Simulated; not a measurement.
PBE against PBE0 for [C4H5Si]+. Each level is taken at its own relaxed geometries (where no basis is named, def2-TZVP; DFT functionals carry a dispersion term only where D3 is named).

The structure compared is the lowest at PBE0 among those that both levels reach and that pass the checks made (modes over 15 cm⁻¹, clear bonding, no singlet with degenerate open orbitals and, where defined, T1 under 0.022 for singlets or 0.03 for open shells and <S²> within 0.1 of the pure value). Its geometry at PBE:

```xyz
10

C     -0.3089    -1.1671    -0.0457
C      1.0143    -0.9619    -0.2380
Si     1.1472     0.8550    -0.1124
C     -0.6041     1.2672     0.1997
C     -1.1916     0.0488     0.1931
H     -0.7716    -2.1580    -0.0538
H      1.7557    -1.7362    -0.4185
H      2.3351     1.7409    -0.2320
H     -1.1129     2.2149     0.3576
H     -2.2632    -0.1035     0.3500
```
Charge +1, spin multiplicity 1.

```json
[
 {"quantity": "triplet above singlet (kcal/mol)", "PBE": "19.3", "r2SCAN": "14.9", "B3LYP (VWN5)": "20.1", "PBE0": "___"},
 {"quantity": "shortest C–C bond of the singlet (Å)", "PBE": "1.353", "r2SCAN": "1.346", "B3LYP (VWN5)": "1.344", "PBE0": "___"},
 {"quantity": "longest C–C bond of the singlet (Å)", "PBE": "1.521", "r2SCAN": "1.517", "B3LYP (VWN5)": "1.521", "PBE0": "___"},
 {"quantity": "mean C–H bond of the singlet (Å)", "PBE": "1.090", "r2SCAN": "1.083", "B3LYP (VWN5)": "1.082", "PBE0": "___"},
 {"quantity": "mean C–Si bond of the singlet (Å)", "PBE": "1.826", "r2SCAN": "1.814", "B3LYP (VWN5)": "1.818", "PBE0": "___"},
 {"quantity": "mean Si–H bond of the singlet (Å)", "PBE": "1.487", "r2SCAN": "1.474", "B3LYP (VWN5)": "1.471", "PBE0": "___"},
 {"quantity": "highest mode of the singlet (cm⁻¹)", "PBE": "3179", "r2SCAN": "3246", "B3LYP (VWN5)": "3242", "PBE0": "___"},
 {"quantity": "harmonic zero-point energy of the singlet (kcal/mol)", "PBE": "44.57", "r2SCAN": "45.81", "B3LYP (VWN5)": "45.98", "PBE0": "___"}
]
```

**Question.** Estimate the withheld PBE0 values from the levels shown.

**Answer.** 
- triplet above singlet (kcal/mol), PBE0: 19.1
- shortest C–C bond of the singlet (Å), PBE0: 1.342
- longest C–C bond of the singlet (Å), PBE0: 1.514
- mean C–H bond of the singlet (Å), PBE0: 1.083
- mean C–Si bond of the singlet (Å), PBE0: 1.812
- mean Si–H bond of the singlet (Å), PBE0: 1.475
- highest mode of the singlet (cm⁻¹), PBE0: 3263
- harmonic zero-point energy of the singlet (kcal/mol), PBE0: 46.17

PBE − PBE0: triplet above singlet (kcal/mol) +0.2; shortest C–C bond of the singlet (Å) +0.011; longest C–C bond of the singlet (Å) +0.008; mean C–H bond of the singlet (Å) +0.007; mean C–Si bond of the singlet (Å) +0.014; mean Si–H bond of the singlet (Å) +0.012; highest mode of the singlet (cm⁻¹) -84; harmonic zero-point energy of the singlet (kcal/mol) -1.60.

Energy differences are electronic, without zero-point terms. Open shells are unrestricted. Singlets are unrestricted at PBE, r2SCAN, B3LYP (VWN5), PBE0. Only some starts were tried; other isomers or loose complexes may lie lower. Modes are matched by rank, not by symmetry. The multiplicity alone is fixed; the levels may sit in different spatial states. 

PBE0 is itself an approximate functional, so these are differences between two approximations. Differences are taken before rounding.
Like structures have the same bonds, angles within 12° and torsions within 30°; open shells and d-metal species must also agree within 0.045 Å and 12 % in the top mode, and such a diatomic may not be both longer by over 0.015 Å and stiffer by over 3 % at one level, to screen out the grossest mismatches of electronic state.
Bonds are judged by distance (1.2 times the sum of covalent radii, 1.32 for bridging hydrogen, 1.5 where pieces are held stiffly; atoms across a flat four-ring of two O, N, S or halogen bridges, and doubly bridged s-block atoms, are not joined).
